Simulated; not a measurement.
Results of a calculation; reference values are marked as such.
All-electron atom: the einsteinium ion Es95+ in [He] 2s2. Level of theory: Dirac Kohn-Sham, relativistic LDA (MacDonald-Vosko exchange, VWN5 correlation), spin-unpolarised, spherical densities, finite nucleus; Fermi nuclear charge, rms radius 5.85 fm (estimated from 0.836 A^(1/3) + 0.57 fm) (a radial shooting solver on a logarithmic mesh with Libxc functionals).

Unscreened Slater integrals over Kohn-Sham orbitals (cm^-1). Large and small components are both included. Empty in this configuration: 2p1/2.

| integral | value |
|---|---|
| F0(2s1/2,2s1/2) | 4106200 |
| F0(2s1/2,1s1/2) | 6103000 |
| G0(2s1/2,1s1/2) | 876120 |
| F0(2s1/2,2p1/2) | 4513400 |
| G1(2s1/2,2p1/2) | 2131200 |
| F0(1s1/2,1s1/2) | 1.7341e+07 |
| F0(1s1/2,2p1/2) | 7377700 |
| G1(1s1/2,2p1/2) | 1133200 |
| F0(2p1/2,2p1/2) | 5219700 |

Time and hardware: the run behind this took 0.03 s on one thread (processor not recorded).
